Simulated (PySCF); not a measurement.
**Computed properties of Al(F)2(Me)(SH2) (CH5AlF2S), SMILES S.[CH3][Al]([F])[F] (of its parts, which are bonded in the computed structure), neutral, multiplicity 1**

Al(F)2(Me)(SH2) (CH₅AlF₂S), SMILES S.[CH3][Al]([F])[F] (of its parts, which are bonded in the computed structure), neutral, multiplicity 1. Geometry optimised at B3LYP-D3(BJ)/def2-SVP. The structure was generated by enumeration; whether it is a known compound was not checked. The values are those of a single conformer. All values are computed for the isolated molecule unless a solvent is named; none is compared with measurement here.

**Structure.** The optimised structure has Cs symmetry. All 24 harmonic modes at B3LYP-D3(BJ)/def2-SVP (PySCF) are real, so it is a minimum.

**Vibrations.** The strongest infrared lines (harmonic, unscaled, degenerate partners summed) lie at 900 cm⁻¹ (136 km/mol, Al 52 %, F 44 %), 269 cm⁻¹ (125 km/mol, Al 61 %, F 23 %, H 10 %), 667 cm⁻¹ (122 km/mol, H 73 %, C 20 %). The softest mode is at 91 cm⁻¹ and the zero-point energy is 36.7 kcal/mol.

**Electronic structure.** M06-2X/def2-TZVP (PySCF) places the frontier levels at -9.61 and 0.23 eV, a gap of 9.84 eV, and gives a dipole moment of 3.34 D and a mean polarisability of 53.9 bohr³. PBE/def2-TZVP (PySCF) at the same geometry gives -7.01 and -1.70 eV, so its gap is 4.53 eV narrower. An orbital gap is neither the optical nor the fundamental gap.

**Excitations.** TDDFT-ωB97X/def2-SVPD (PySCF) has S1 at 6.92 eV (179 nm, f = 0.000, dark); the most intense of the 9 singlets computed lies at 9.10 eV (f = 0.32). T1 (TDA) is at 6.53 eV. TDDFT-PBE/def2-SVPD (PySCF) puts S1 at 5.53 eV. No vertical singlet excitation falls in the visible range (under 3.1 eV).

**NMR.** GIAO shifts at PBE0/pcSseg-1 (PySCF) (non-relativistic, atoms alike by connectivity averaged): ¹³C at -12.8 ppm against TMS; ¹H from -0.1 to 3.1 ppm against TMS; ¹⁹F at -166.7 ppm against CFCl3.
